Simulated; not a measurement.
`C=C1CC1(F)[SiH3]` + `OC(O)(O)F` → `OC(O)(F)O[SiH3]` + `C=C1CC1F`  (ligand exchange at the Si–C bond)

Program: an electronic-structure code. Geometries: PBE0-D4/def2-TZVP. ΔE: electronic, gas phase. CBS: MP2 limit from def2 TZ/QZ plus the TZ coupled-cluster correction, frozen cores. DFT in def2-TZVPP. One conformer a species, not always the lowest.

(1) Is it downhill or uphill in electronic energy at CCSD(T)/CBS, and by how much? (An estimate is asked.)

(2) What do these levels give: r2SCAN, SCS-MP2/def2-TZVPP, CCSD(T)/def2-TZVPP, HF/def2-QZVPP, MP2/def2-QZVPP, HF/CBS(def2)? (An estimate is asked.)

Largest T1 diagnostic among the species: 0.012.

Answers

(1) Computed: Downhill: ΔE = -90.1 kJ/mol.

(2) The calculation gave: r2SCAN -88.8, SCS-MP2/def2-TZVPP -95.0, CCSD(T)/def2-TZVPP -91.0, HF/def2-QZVPP -113.6, MP2/def2-QZVPP -91.1, HF/CBS(def2) -113.8 kJ/mol.

In def2-TZVPP, CCSD(T) changes the Hartree–Fock value by +21.3 kJ/mol (the triples alone add +3.5 kJ/mol) and MP2 changes it by +21.1 kJ/mol. From PBE to PBE0 (25 % exact exchange), in def2-TZVPP and without D4, ΔE moves by −6.0 kJ/mol.

Wall times of runs on species here (8 to 13 atoms): PBE0-D4/def2-TZVPP single point (4 runs), 1.6 to 3.8 s each on 2 to 4 threads; PBE0-D4/def2-TZVP vibrational analysis (2 runs), 61 s to 4.7 min each on 2 threads. They ran on various Arm Neoverse and Intel Xeon processors. The hosts were shared, and the program was a development build.
